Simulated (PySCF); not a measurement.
**[Cm(H2O)2]3+ at several levels of theory**

Computed with PySCF 2.14.0 (density fitting, no spin-orbit coupling) at the geometry relaxed with PBE0:

```xyz
7
[Cm(H2O)2]3+ (octet; a saddle point, relaxed within its symmetry)
Cm    1.2025    0.0470   -0.0019
O    -0.1797    0.0318    1.7898
H    -0.0494    0.4902    2.6610
H    -1.0337   -0.4576    1.9153
O    -0.1821   -0.0489   -1.7896
H    -0.0387   -0.5346   -2.6439
H    -1.0505    0.4097   -1.9308
```

```
level                                                       basis  state  HOMO (eV)  gap (eV)  charge on Cm1 (e)  population of f-type functions on Cm1 (core shells left out)  dipole about the centre of mass (D)  largest force component (eV/Å)
 PBE0    Cm Stuttgart RSC 1997 with ECP60, O def2-SVP, H def2-SVP  octet     -26.41      6.50               2.23                                                          7.15                                 4.76                            0.01
TPSSh                                                    the same  octet     -25.43      4.27               2.20                                                          7.16                                 4.92                            0.23
   HF                                                    the same  octet     -30.93     15.53               2.47                                                          7.10                                 4.05                            1.42
 PBE0  Cm Stuttgart RSC 1997 with ECP60, O def2-TZVP, H def2-TZVP  octet     -26.37      6.48               2.36                                                          7.11                                 4.77                            0.23
```

HOMO and gap are taken over both spins. Charges are Mulliken's, which hang on the basis. The relaxation used the grid (50, 194), these runs (75, 302) or, all-electron (x2c bases, spin-free X2C Hamiltonian), (99, 590).

Problem. What does PBE0 with Cm cc-pVDZ-X2C, O x2c-SVPall, H x2c-SVPall give here?

Solution. state octet, HOMO (eV) -26.35, gap (eV) 6.73, charge on Cm1 (e) 2.20, population of f-type functions on Cm1 (core shells left out) 7.13, dipole about the centre of mass (D) 4.68, largest force component (eV/Å) 0.50. Time: 41 s on 4 threads of Arm Neoverse V2, with other jobs on the host, from free ions and atoms.

Open shells may have lower solutions than the one found.
